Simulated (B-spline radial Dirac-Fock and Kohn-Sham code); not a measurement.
The computed values come from a B-spline atomic structure program: Dirac-Fock orbitals of the configuration average with a finite nucleus.

Question: This computed X-ray form factor belongs to an atom or ion in its tabulated ground configuration. Which?

```tsv
sin θ/λ (Å⁻¹)	f₀
0.1	32.897
0.2	28.533
0.25	26.402
0.6	16.588
0.8	12.640
0.9	11.054
1.1	8.711
1.4	6.773
5	1.384
```

Answer: Kr⁺, with 35 electrons in [Ar] 3d10 4s2 4p5. f₀ tends to the number of electrons as s goes to zero, which the first rows give only roughly, and the rate of fall reflects the nuclear charge, 36.

Question: This computed X-ray form factor belongs to an atom or ion in its tabulated ground configuration. Which?

```
sin θ/λ (Å⁻¹)      f₀
          0.1  23.980
         0.15  23.955
          0.5  23.508
          1.1  21.746
          1.2  21.353
          2.5  15.104
            3  12.778
            4   9.178
            6   5.863
```

Answer: Fm⁷⁶⁺, with 24 electrons in [Ar] 3d6. f₀ tends to the number of electrons as s goes to zero, which the first rows give only roughly, and the rate of fall reflects the nuclear charge, 100.

Question: This computed X-ray form factor belongs to an atom or ion in its tabulated ground configuration. Which?

```tsv
sin θ/λ (Å⁻¹)	f₀
0.15	12.989
0.2	12.981
0.3	12.956
0.45	12.902
0.9	12.618
1	12.532
1.4	12.116
1.8	11.606
2	11.326
```

Answer: Rf⁹¹⁺, with 13 electrons in [Ne] 3s2 3p1. f₀ tends to the number of electrons as s goes to zero, which the first rows give only roughly, and the rate of fall reflects the nuclear charge, 104.

Question: This computed X-ray form factor belongs to an atom or ion in its tabulated ground configuration. Which?

```csv
sin θ/λ (Å⁻¹),f₀
0.15,45.733
0.22,45.429
0.33,44.732
0.59,42.133
0.88,38.072
1.31,31.189
1.95,22.442
2.38,18.575
3.55,13.188
```

Answer: Bh⁶¹⁺, with 46 electrons in [Kr] 4d10. f₀ tends to the number of electrons as s goes to zero, which the first rows give only roughly, and the rate of fall reflects the nuclear charge, 107.
